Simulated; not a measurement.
All-electron atom: Th XI in [Xe] 4f14 5d(3/2: 3, 5/2: 6) 6s2 6p(1/2: 1, 3/2: 0) (not the ground configuration). All-electron calculation, Dirac Kohn-Sham, PBE, spin-unpolarised, spherical densities, finite nucleus; Fermi nuclear charge, rms radius 5.7848 fm. Program: a radial shooting solver on a logarithmic mesh with Libxc functionals.

Normalised radial functions P(r) = r R(r) (large component), r in bohr:

r,5s1/2,5d5/2,6s1/2
0.001523,0.1772,0.0000,0.0907
0.001759,0.1922,0.0001,0.0984
0.002031,0.2076,0.0001,0.1062
0.002346,0.2229,0.0002,0.1140
0.002731,0.2386,0.0002,0.1221
0.003154,0.2525,0.0004,0.1292
0.003642,0.2646,0.0005,0.1354
0.004207,0.2741,0.0008,0.1402
0.004858,0.2799,0.0012,0.1432
0.00561,0.2808,0.0018,0.1436
0.006479,0.2752,0.0026,0.1407
0.007483,0.2616,0.0039,0.1337
0.008642,0.2383,0.0058,0.1218
0.009981,0.2038,0.0084,0.1041
0.01153,0.1568,0.0123,0.0800
0.01331,0.0967,0.0178,0.0492
0.01537,0.0237,0.0255,0.0119
0.01775,-0.0602,0.0363,-0.0311
0.0205,-0.1514,0.0511,-0.0777
0.02368,-0.2434,0.0710,-0.1248
0.02735,-0.3275,0.0973,-0.1677
0.03158,-0.3919,0.1311,-0.2005
0.03648,-0.4234,0.1733,-0.2163
0.04212,-0.4085,0.2240,-0.2083
0.04865,-0.3370,0.2819,-0.1711
0.05664,-0.1960,0.3473,-0.0983
0.06541,-0.0088,0.4067,-0.0020
0.07554,0.2074,0.4540,0.1087
0.08724,0.4141,0.4768,0.2138
0.1007,0.5612,0.4607,0.2873
0.1164,0.5977,0.3921,0.3026
0.1344,0.4877,0.2631,0.2416
0.1552,0.2286,0.0759,0.1041
0.1792,-0.1352,-0.1520,-0.0850
0.207,-0.5130,-0.3862,-0.2757
0.239,-0.7870,-0.5789,-0.4039
0.2761,-0.8493,-0.6784,-0.4123
0.3188,-0.6445,-0.6430,-0.2754
0.3682,-0.1995,-0.4564,-0.0176
0.4252,0.3779,-0.1369,0.2864
0.4911,0.9343,0.2631,0.5317
0.5672,1.3253,0.6682,0.6198
0.655,1.4677,0.9986,0.4970
0.7564,1.3627,1.1922,0.1787
0.8736,1.0866,1.2222,-0.2510
1.009,0.7492,1.1042,-0.6687
1.175,0.4313,0.8736,-0.9697
1.356,0.2178,0.6200,-1.0551
1.567,0.0927,0.3881,-0.9517
1.809,0.0326,0.2115,-0.7259
2.089,0.0092,0.0988,-0.4693
2.413,0.0020,0.0387,-0.2547
2.787,0.0003,0.0124,-0.1138
3.218,0.0000,0.0031,-0.0408
3.717,0.0000,0.0006,-0.0115
4.293,0.0000,0.0001,-0.0024
4.957,0.0000,0.0000,-0.0004

5s1/2: eigenvalue -416.60 eV, 4 radial nodes at r = 0.0160, 0.0658, 0.170, 0.388 bohr, <r> = 0.694 bohr, 90 % of the charge inside 0.979 bohr. 5d5/2: eigenvalue -218.81 eV, 2 radial nodes at r = 0.163, 0.448 bohr, <r> = 0.911 bohr, 90 % of the charge inside 1.31 bohr. 6s1/2: eigenvalue -164.10 eV, 5 radial nodes at r = 0.0160, 0.0656, 0.168, 0.371, 0.805 bohr, <r> = 1.39 bohr, 90 % of the charge inside 1.94 bohr.

Cost: the calculation behind this took 0.16 s (wall time) on one thread (processor not recorded).
